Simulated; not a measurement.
A geometry relaxed with B3LYP-D3(BJ)/def2-TZVP run with an electronic-structure code, charge 1, multiplicity 3:

```xyz
9

Si    -1.7785    -0.1524    -0.0953
N      0.0000     0.0002     0.0001
Si     1.7785     0.1524     0.0953
H     -1.9719    -1.1313    -1.1842
H     -2.2158     1.2236    -0.4068
H     -2.1452    -0.6350     1.2516
H      1.9932     0.7282     1.4384
H      2.2422    -1.2403    -0.0691
H      2.0975     1.0545    -1.0299
```

Question: Write the SMILES and the bond lengths and angles.

Answer: `[SiH3][N+][SiH3]`
Bond lengths (Å): Si1–N2 1.788, Si1–H4 1.477, Si1–H5 1.477, Si1–H6 1.477, N2–Si3 1.788, Si3–H7 1.477, Si3–H8 1.477, Si3–H9 1.477. Bond angles (°): N2–Si1–H4 103.1, N2–Si1–H5 103.1, N2–Si1–H6 103.1, H4–Si1–H5 115.0, H4–Si1–H6 115.0, H5–Si1–H6 115.0, Si1–N2–Si3 180.0, N2–Si3–H7 103.1, N2–Si3–H8 103.1, N2–Si3–H9 103.1, H7–Si3–H8 115.0, H7–Si3–H9 115.0, H8–Si3–H9 115.0.
